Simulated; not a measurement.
Values are calculated unless marked as measured or tabulated.
Correlation energies from several functionals, in hartree. Species: B+ [He] 2s2; Rb25+ [Ne] 3s2; Bh [Rn] 5f14 6d5 7s2; O+ [He] 2s2 2p3. Level of theory: non-relativistic Kohn-Sham, exchange-only B88, spin-polarised, spherical densities, point nucleus (a radial shooting solver on a logarithmic mesh with Libxc functionals). Every spin shell is full or empty, so the densities are truly spherical. Functionals are evaluated on that one density, not self-consistently.

functional         B+     Rb25+       Bh        O+
PW92         -0.25195   -1.3738  -11.538  -0.45878
VWN5         -0.25292   -1.3791  -11.583  -0.46142
PZ           -0.25175   -1.3763  -11.548  -0.45173
Wigner       -0.19345  -0.66160  -5.7059  -0.27336
PBE         -0.091534  -0.49636  -6.9741  -0.18719
PBEsol       -0.11239  -0.59837  -7.7577  -0.22573
LYP          -0.10692  -0.59451  -5.9032  -0.20703
P86          -0.10080  -0.71937  -7.8050  -0.20513
PW91         -0.10243  -0.59454  -7.4555  -0.20831
TPSS        -0.093229  -0.50149  -6.9672  -0.19247
revTPSS     -0.098525  -0.50905  -7.0173  -0.20024
SCAN        -0.090973  -0.51487  -7.0471  -0.18902
r2SCAN      -0.091219  -0.52040  -7.0491  -0.19023
B95          -0.10593  -0.75224  -8.7225  -0.20736
Tao-Mo      -0.070267  -0.45875  -6.8495  -0.16078

Run times: 4 timed runs behind this needed 0.13 to 0.52 s of wall time each, on one thread (processor not recorded).
